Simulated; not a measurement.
The same ligand exchange along the group B, Al, Ga, In.

Calculated with an electronic-structure code (gas phase, PBE0-D4/def2-TZVP geometries, no zero-point term in ΔE). CCSD(T)/CBS adds triple-zeta CCSD(T) − MP2 to the extrapolated MP2 energy (def2 sets, frozen cores). This one scheme is used for every species. Elements past krypton have def2 core potentials. For Br, In outer-core shells are correlated without core-valence functions, which leaves a few kJ/mol of doubt a bond. Scalar relativity is left out up to krypton. Each species was taken in one conformer, which may not be the lowest.

(1) Order these by ΔE at CCSD(T)/CBS, lowest first. (Best estimate.)
A. `C[O][Al]([OH])[SH]` + HBr → `C[O][Al]([OH])[Br]` + H₂S
B. `C[O][In]([OH])[SH]` + HBr → `C[O][In]([OH])[Br]` + H₂S
C. `COB(O)S` + HBr → `COB(O)Br` + H₂S

Largest T1 diagnostic: 0.016, for `C[O][In]([OH])[SH]`.

## Answers

(1) A (-55.0 kJ/mol), B (-43.9 kJ/mol), C (-17.1 kJ/mol).

Wall-clock times of runs on species here: PBE0-D4/def2-TZVP vibrational analysis (5 runs), 2.9 s to 2.3 min each. They ran on 2 to 4 threads of various AMD EPYC, Arm Neoverse and Intel Xeon processors (where recorded). Some shared hosts; development build.
